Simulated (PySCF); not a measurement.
## Telling isomers of C7H8F2 apart by NMR

All values are calculated (PySCF): structure optimised with GFN2-xTB, NMR shieldings at PBE0/pcSseg-1/GIAO. One computed conformer, gas phase, fast rotation and ring inversion assumed for equivalent nuclei, no relativistic terms.

Shifts are taken against calculated references (same method and geometry level): 1H (σ = 31.72 ppm), 13C (σ = 186.93 ppm) vs TMS. Splittings of carbon signals by F and P are missing where no couplings were computed. Where no couplings were computed, multiplicities follow the n + 1 count of equivalent neighbours, and m marks all less simple cases (inequivalent or close neighbours, rings, F or P nearby). Shifts are as computed. Against solution values, carbons near 30 ppm lie about +3 ppm off and those near 130 ppm about +5 ppm. Of 1309 compounds with measured shifts, 239 miss one by over three times the rms of a fit or turn the order of signals round; such compounds aren't used in these exercises.

(1) Tabulate the signals of `C=CCC(=C)C=C(F)F`, `C=C1C=C(F)C[C@@H](F)C1`, `C=C[C@@H](F)C1=CC[C@H]1F` and their relative energies.

(2) What is the quickest way to tell C=CCC(=C)C=C(F)F from C=C1C=C(F)C[C@@H](F)C1?

(3) What is the quickest way to tell C=C1C=C(F)C[C@@H](F)C1 from C=C[C@@H](F)C1=CC[C@H]1F?

(4) What is the quickest way to tell C=CCC(=C)C=C(F)F from C=C[C@@H](F)C1=CC[C@H]1F?

Answers

(1) 
| SMILES | carbon types | δC | δH | E rel. (kcal/mol) |
| --- | --- | --- | --- | --- |
| C=CCC(=C)C=C(F)F | 2×C 2×CH 3×CH2 | 169.2, 147.8, 147.8, 123.9, 121.4, 90.5, 44.5 | 5.91 (m, 1H), 5.60 (m, 1H), 5.39 (m, 1H), 5.17 (m, 1H), 5.16 (m, 1H), 5.12 (m, 1H), 3.17 (d, 2H) | 29.7 |
| C=C1C=C(F)C[C@@H](F)C1 | 2×C 2×CH 3×CH2 | 171.2, 144.6, 119.4, 115.6, 91.5, 41.3, 38.0 | 6.10 (m, 1H), 5.24 (m, 1H), 5.23 (m, 1H), 4.94 (m, 1H), 2.81 (m, 1H), 2.77 (m, 1H), 2.76 (m, 1H), 2.45 (m, 1H) | 0.0 |
| C=C[C@@H](F)C1=CC[C@H]1F | 1×C 4×CH 2×CH2 | 157.0, 145.6, 139.0, 123.8, 96.4, 90.2, 40.0 | 6.50 (m, 1H), 6.19 (m, 1H), 5.51 (m, 1H), 5.50 (m, 1H), 5.50 (m, 1H), 5.48 (m, 1H), 2.82 (m, 1H), 2.72 (m, 1H) | 39.6 |

Energies are electronic energies at PBE0/pcSseg-1 on these geometries, without zero-point or thermal terms, each for the one conformer computed, which needn't be the lowest.

(2) Both give the same number of carbon signals, with the same numbers of each carbon type, so the positions decide. The first has an alkene CH at 147.8 ppm, the second an alkene CH at 115.6 ppm. Their most deshielded carbons lie at 169.2 and 171.2 ppm.

(3) Both give the same number of carbon signals, but DEPT or the intensities differ. The first has an alkene CH at 115.6 ppm, the second an alkene CH at 145.6 ppm. Their most deshielded carbons lie at 171.2 and 157.0 ppm. In the proton spectra the most deshielded non-exchanging signals are 6.10 (m, 1H) and 6.50 (m, 1H).

(4) Both give the same number of carbon signals, but DEPT or the intensities differ. The first has a fully substituted alkene carbon (C) at 169.2 ppm, the second a fully substituted alkene carbon (C) at 157.0 ppm. In the proton spectra the most deshielded non-exchanging signals are 5.91 (m, 1H) and 6.50 (m, 1H).

Run times: 3 timed runs behind this (PBE0/pcSseg-1 NMR shielding; inputs of 17 atoms) needed 57 to 60 s of wall time each, on one thread of Arm Neoverse N1. The hosts were shared with other jobs, which can slow a run.
